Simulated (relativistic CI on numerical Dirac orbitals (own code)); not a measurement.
## Forbidden lines of No⁵⁷⁺

Computed by Dirac-Coulomb-Breit CI, separate exchange-only KLI orbitals for each configuration, model QED (radiative potential, 1s self-energy scaled to tabulated hydrogen-like ionisation energies), unscaled Slater integrals (own radial code, finite nucleus).

CI space (outside the closed core [Ar] 3d10): 4s2 4p6 4d9, 4s2 4p6 4d8 4f, 4s2 4p5 4d10, 4s2 4p5 4d9 4f, 4s 4p6 4d10, 4s 4p6 4d9 4f, 4s2 4p6 4d8 5s, 4s2 4p6 4d7 4f 5s, 4s2 4p6 4d8 5p, 4s2 4p5 4d9 5s, 4s2 4p6 4d8 5f, 4s2 4p6 4d7 5s 5p, 4p6 4d10 4f, 4s2 4p5 4d9 5d, 4s 4p6 4d9 5s, 4s2 4p6 4d8 6p, 4p6 4d10 5p, 4p6 4d9 4f2, 4p6 4d8 4f3, 4p5 4d10 4f2, 4p5 4d9 4f3, 4p6 4d8 4f2 5s, 4p6 4d10 5s, 4p5 4d10 4f 5s, 4p6 4d9 5s2, 4p6 4d8 4f 5s2, 4p5 4d10 5s2, 4p5 4d9 4f 5s2. Double excitations out of closed p, d and f shells are left out; levels of such configurations are missing from the list, as are those of other unlisted configurations, and high levels can miss mixing partners. These lack a partner that the ground configuration has and come out too high: 4s2 4p6 4d8 5p, 4s2 4p5 4d9 5s, 4s2 4p6 4d8 5f, 4s2 4p5 4d9 5d, 4s2 4p6 4d8 6p.

| λ vac (Å) | Lower | Upper | Type | A (s⁻¹) | E lower (eV) | E upper (eV) |
| --- | --- | --- | --- | --- | --- | --- |
| 34.465 | 4s2 4p6 4d9 2D_5/2 [1] | 4s2 4p6 4d8 4f 2G°_9/2 [17] | M2 | 3.31e+05 | 0.000 | 359.743 |
| 111.58 | 4s2 4p6 4d8 4f 4I°_15/2 [15] | 4s2 4p6 4d8 4f 2I°_13/2 [61] | M1 | 6.42e+05 | 358.351 | 469.464 |
| 112.55 | 4s2 4p6 4d8 4f 4G°_9/2 [7] | 4s2 4p6 4d8 4f 2H°_9/2 [46] | M1 | 2.88e+05 | 335.115 | 445.271 |
| 114.82 | 4s2 4p6 4d8 4f 4H°_11/2 [9] | 4s2 4p6 4d8 4f 2H°_9/2 [46] | M1 | 3.98e+05 | 337.293 | 445.271 |
| 115.43 | 4s2 4p6 4d8 4f 4H°_13/2 [18] | 4s2 4p6 4d8 4f 2I°_13/2 [61] | M1 | 1.68e+06 | 362.052 | 469.464 |
| 115.53 | 4s2 4p6 4d8 4f 4G°_9/2 [7] | 4s2 4p6 4d8 4f 2I°_11/2 [44] | M1 | 3.45e+05 | 335.115 | 442.437 |
| 117.92 | 4s2 4p6 4d8 4f 4H°_11/2 [9] | 4s2 4p6 4d8 4f 2I°_11/2 [44] | M1 | 2.27e+06 | 337.293 | 442.437 |
| 118.63 | 4s2 4p6 4d8 4f 2G°_7/2 [10] | 4s2 4p6 4d8 4f 2H°_9/2 [46] | M1 | 4.70e+05 | 340.761 | 445.271 |
| 119.90 | 4s2 4p6 4d8 4f 2H°_11/2 [21] | 4s2 4p6 4d8 4f 4G°_9/2 [60] | M1 | 7.26e+05 | 365.734 | 469.136 |
| 122.61 | 4s2 4p6 4d8 4f 4F°_7/2 [5] | 4s2 4p6 4d8 4f 2G°_9/2 [38] | M1 | 4.59e+05 | 330.323 | 431.447 |
| 123.37 | 4s2 4p6 4d8 4f 2H°_9/2 [12] | 4s2 4p6 4d8 4f 2H°_9/2 [46] | M1 | 1.77e+06 | 344.772 | 445.271 |
| 125.61 | 4s2 4p6 4d8 4f 4H°_13/2 [18] | 4s2 4p6 4d8 4f 4G°_11/2 [57] | M1 | 1.70e+06 | 362.052 | 460.760 |
| 126.39 | 4s2 4p6 4d8 4f 4I°_15/2 [15] | 4s2 4p6 4d8 4f 2K°_15/2 [54] | M1 | 2.15e+06 | 358.351 | 456.449 |
| 128.71 | 4s2 4p6 4d8 4f 4G°_9/2 [7] | 4s2 4p6 4d8 4f 2G°_9/2 [38] | M1 | 1.67e+06 | 335.115 | 431.447 |
| 129.12 | 4s2 4p6 4d8 4f 2F°_7/2 [20] | 4s2 4p6 4d8 4f 2H°_9/2 [58] | M1 | 5.04e+05 | 365.176 | 461.197 |
| 129.26 | 4s2 4p6 4d8 4f 4F°_7/2 [5] | 4s2 4p6 4d8 4f 4H°_9/2 [35] | M1 | 6.20e+05 | 330.323 | 426.245 |
| 129.88 | 4s2 4p6 4d8 4f 2H°_11/2 [21] | 4s2 4p6 4d8 4f 2H°_9/2 [58] | M1 | 3.14e+06 | 365.734 | 461.197 |
| 129.93 | 4s2 4p6 4d8 4f 2I°_13/2 [6] | 4s2 4p6 4d8 4f 2K°_13/2 [37] | M1 | 2.08e+06 | 333.324 | 428.751 |
| 130.04 | 4s2 4p6 4d8 4f 2G°_9/2 [17] | 4s2 4p6 4d8 4f 4H°_11/2 [52] | M1 | 1.13e+06 | 359.743 | 455.090 |
| 130.47 | 4s2 4p6 4d8 4f 2H°_11/2 [21] | 4s2 4p6 4d8 4f 4G°_11/2 [57] | M1 | 1.77e+06 | 365.734 | 460.760 |
| 131.68 | 4s2 4p6 4d8 4f 4H°_11/2 [9] | 4s2 4p6 4d8 4f 2G°_9/2 [38] | M1 | 3.16e+05 | 337.293 | 431.447 |
| 131.84 | 4s2 4p6 4d8 4f 4I°_15/2 [15] | 4s2 4p6 4d8 4f 4I°_13/2 [49] | M1 | 7.67e+06 | 358.351 | 452.395 |
| 131.87 | 4s2 4p6 4d9 2D_5/2 [1] | 4s2 4p6 4d9 2D_3/2 [2] | M1 | 6.95e+06 | 0.000 | 94.019 |
| 132.48 | 4s2 4p6 4d8 4f 2G°_9/2 [17] | 4s2 4p6 4d8 4f 2G°_7/2 [50] | M1 | 4.88e+06 | 359.743 | 453.328 |
| 132.55 | 4s2 4p6 4d8 4f 4G°_11/2 [24] | 4s2 4p6 4d8 4f 4G°_9/2 [60] | M1 | 3.61e+06 | 375.601 | 469.136 |
| 133.26 | 4s2 4p6 4d8 4f 4H°_13/2 [18] | 4s2 4p6 4d8 4f 4H°_11/2 [52] | M1 | 5.70e+06 | 362.052 | 455.090 |
| 135.10 | 4s2 4p6 4d8 4f 2I°_13/2 [6] | 4s2 4p6 4d8 4f 4I°_11/2 [33] | M1 | 7.88e+06 | 333.324 | 425.093 |
| 136.05 | 4s2 4p6 4d8 4f 4G°_9/2 [7] | 4s2 4p6 4d8 4f 4H°_9/2 [35] | M1 | 9.48e+05 | 335.115 | 426.245 |
| 137.24 | 4s2 4p6 4d8 4f 4H°_13/2 [18] | 4s2 4p6 4d8 4f 4I°_13/2 [49] | M1 | 1.06e+06 | 362.052 | 452.395 |
| 137.79 | 4s2 4p6 4d8 4f 4G°_9/2 [7] | 4s2 4p6 4d8 4f 4I°_11/2 [33] | M1 | 2.17e+05 | 335.115 | 425.093 |
| 138.10 | 4s2 4p6 4d8 4f 2G°_9/2 [17] | 4s2 4p6 4d8 4f 4F°_9/2 [47] | M1 | 2.11e+06 | 359.743 | 449.519 |
| 138.75 | 4s2 4p6 4d8 4f 2H°_11/2 [21] | 4s2 4p6 4d8 4f 4H°_11/2 [52] | M1 | 1.27e+06 | 365.734 | 455.090 |
| 138.95 | 4s2 4p6 4d8 4f 2G°_9/2 [22] | 4s2 4p6 4d8 4f 2H°_9/2 [58] | M1 | 3.24e+06 | 371.966 | 461.197 |
| 139.38 | 4s2 4p6 4d8 4f 4H°_11/2 [9] | 4s2 4p6 4d8 4f 4H°_9/2 [35] | M1 | 6.48e+06 | 337.293 | 426.245 |
| 140.65 | 4s2 4p6 4d8 4f 2F°_7/2 [20] | 4s2 4p6 4d8 4f 2G°_7/2 [50] | M1 | 2.29e+06 | 365.176 | 453.328 |
| 141.21 | 4s2 4p6 4d8 4f 4H°_11/2 [9] | 4s2 4p6 4d8 4f 4I°_11/2 [33] | M1 | 3.70e+05 | 337.293 | 425.093 |
| 143.05 | 4s2 4p6 4d8 4f 2H°_9/2 [12] | 4s2 4p6 4d8 4f 2G°_9/2 [38] | M1 | 1.99e+06 | 344.772 | 431.447 |
| 143.07 | 4s2 4p6 4d8 4f 2H°_11/2 [21] | 4s2 4p6 4d8 4f 4I°_13/2 [49] | M1 | 6.55e+05 | 365.734 | 452.395 |
| 145.59 | 4s2 4p6 4d8 4f 4G°_11/2 [24] | 4s2 4p6 4d8 4f 4G°_11/2 [57] | M1 | 1.67e+06 | 375.601 | 460.760 |
| 147.00 | 4s2 4p6 4d8 4f 2F°_7/2 [20] | 4s2 4p6 4d8 4f 4F°_9/2 [47] | M1 | 4.57e+05 | 365.176 | 449.519 |
| 147.98 | 4s2 4p6 4d8 4f 2H°_11/2 [21] | 4s2 4p6 4d8 4f 4F°_9/2 [47] | M1 | 1.40e+06 | 365.734 | 449.519 |
| 150.31 | 4s2 4p6 4d8 4f 2F°_7/2 [27] | 4s2 4p6 4d8 4f 4G°_9/2 [60] | M1 | 1.82e+06 | 386.649 | 469.136 |
| 152.18 | 4s2 4p6 4d8 4f 2H°_9/2 [12] | 4s2 4p6 4d8 4f 4H°_9/2 [35] | M1 | 4.75e+05 | 344.772 | 426.245 |
| 154.36 | 4s2 4p6 4d8 4f 2H°_9/2 [12] | 4s2 4p6 4d8 4f 4I°_11/2 [33] | M1 | 3.84e+05 | 344.772 | 425.093 |
| 196.35 | 4s2 4p6 4d8 4f 2F°_7/2 [26] | 4s2 4p6 4d8 4f 4F°_9/2 [47] | M1 | 1.85e+06 | 386.376 | 449.519 |

Terms are leading LS components. Brackets give the number of a level in order of energy, since labels repeat. The list gives strong lines, with weight on those to low levels, among the lowest 400 of 6322 levels, so that lines to higher ones, which can be the strongest, are missing. Levels whose partners in the same complex of configurations lie outside the list can be far off, and so can their lines. Rates are taken at the computed energies, electric ones in the length gauge.

At this charge energies of transitions that change n are usually good to better than 1 %, and those within a shell (Δn = 0) to a few per cent.

LS names give the leading component of a level, which can be under half, so a name can repeat, a term be missing and a line seem to break the LS rules.

Run time: the run behind this took 8.6 s on one thread of Intel Xeon Platinum 8488C (Sapphire Rapids). The host was shared with other jobs, which can slow a run.
